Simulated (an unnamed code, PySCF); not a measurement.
Reaction 6 R1 + R2 → P1 + 2 P2 + P3 + 3 P4, each structure at its B3LYP-D3(BJ)/def2-SVP stationary point, reached from a drawn start (curvature not checked).
R1: H2 (SMILES [H][H]), charge 0, multiplicity 1.
P1: H2O (SMILES O), charge 0, multiplicity 1.
P2: HCl (SMILES Cl), charge 0, multiplicity 1.
P3: NH3 (SMILES N), charge 0, multiplicity 1.
P4: SiH4 (SMILES [SiH4]), charge 0, multiplicity 1.
R2: Cl2H7NOSi3 (SMILES [SiH3]N[Si](Cl)(Cl)O[SiH3]), charge 0, multiplicity 1.

P less R. No zero-point or thermal terms. One arrangement of each flexible species, with no search for the lowest.

Frozen-core correlation throughout. CBS: X⁻³ extrapolation of the correlation energy, Hartree–Fock from the larger set.

The values were computed with the unnamed code; PySCF for the D3/D4 terms. No computed number here is a measurement.

PBE/def2-TZVPP gives 345.4 kJ/mol for the reaction energy.

Problem. How do the other levels lie against it? Give each less PBE: PBE-D3(BJ)/def2-TZVPP, r2SCAN/def2-TZVPP, PBE0/def2-TZVPP, wB97M-V/def2-TZVPP, MP2/CBS(cc-pV(T+d)Z, cc-pV(Q+d)Z), MP2/CBS(cc-pV(T+d)Z, cc-pV(Q+d)Z) + ΔCCSD(T)/cc-pV(D+d)Z.

Solution. PBE-D3(BJ)/def2-TZVPP 27.4; r2SCAN/def2-TZVPP 62.6; PBE0/def2-TZVPP -0.1; wB97M-V/def2-TZVPP 56.6; MP2/CBS(cc-pV(T+d)Z, cc-pV(Q+d)Z) 107.6; MP2/CBS(cc-pV(T+d)Z, cc-pV(Q+d)Z) + ΔCCSD(T)/cc-pV(D+d)Z 55.3 kJ/mol. 5 of 6 lie above PBE; the widest gap is to MP2/CBS(cc-pV(T+d)Z, cc-pV(Q+d)Z).
